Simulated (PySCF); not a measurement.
A GIAO shielding run with PySCF (density fitting, scalar relativity only through the core potential, gas phase) on WS2(NH2)2 ([NH2][W]([NH2])(=[S])=[S], H$_{4}$N$_{2}$S$_{2}$W):

```
{"job": {"kind": "nmr", "xc": "wB97X-D", "basis": {"default": "pcSseg-1", "W": "def2-TZVP"}, "pop": false}, "charge": 0, "multiplicity": 1}
W      0.489698     0.001580     0.366472
S      0.358981     0.015933     2.499379
S      2.489421    -0.003345    -0.383452
N     -0.383703     1.594315    -0.293906
H     -0.144836     2.056443    -1.166668
H     -1.139531     2.070068     0.190484
N     -0.384755    -1.598057    -0.275998
H     -1.141616    -2.071310     0.209068
H     -0.143660    -2.065636    -1.145379
```

Hardware: 1 thread of an Arm Neoverse V1, shared host.

Q: How large is the calculation?

A: 64 electrons, 142 basis functions and 797 auxiliary functions.

Q: How long does it take?

A: 19 s of wall time, with 15 SCF cycles and 8 response iterations. Times on a shared host scatter by some tens of per cent.

Q: And these other runs on the same molecule and hardware: GIAO shielding at PBE0/pcSseg-1 (def2-TZVP on W)?

A: PBE0/pcSseg-1 (def2-TZVP on W): 142 functions, 15 s.
